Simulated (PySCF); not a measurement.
lithium hydride (HLi), singlet, at a GFN2-xTB geometry (such geometries of metal compounds can be far from the true shape); HF/cc-pVDZ (PySCF).

This input is right and runs as meant.

The PySCF input:
```python
from pyscf import gto, scf

mol = gto.M(
    atom='''
Li   -0.000000   -0.000000   -0.343562
H     0.000000    0.000000    1.030685
''',
    basis='cc-pvdz',
    charge=0,
    spin=0,
    verbose=4,
)

mf = scf.RHF(mol)
mf.kernel()
```

It converges to -7.97423 Eh.

Edit:
```diff
 ''',
-    basis='cc-pvdz',
+    basis='cc-pvzd',
     charge=0,
```

What happens when this is run?

The basis name is misspelt as cc-pvzd. The program stops before any SCF cycle: `pyscf.lib.exceptions.BasisNotFoundError: cc-pvzd`.

Edit:
```diff
     atom='''
-Li   -0.000000   -0.000000   -0.343562
-H     0.000000    0.000000    1.030685
+Li   -0.00000000   -0.00000000   -0.34356182
+Hh     0.00000000    0.00000000    1.03068545
 ''',
```

What happens when this is run?

The element symbol of atom 2 was typed as Hh. The program stops before any SCF cycle: `RuntimeError: Unsupported atom symbol HH`.

Edit:
```diff
     spin=0,
+    max_memory=4,
 )
```

What happens when this is run?

max_memory was typed in GB, but PySCF reads MB. The program accepts it and gives the same energy as the correct input, -7.97423 Eh, so here the slip does no harm.

Edit:
```diff
     charge=0,
-    spin=0,
+    spin=1,
 )
```

What happens when this is run?

spin was given the multiplicity 2S+1, but PySCF reads 2S. The program stops before any SCF cycle: `RuntimeError: Electron number 4 and spin 1 are not consistent`.
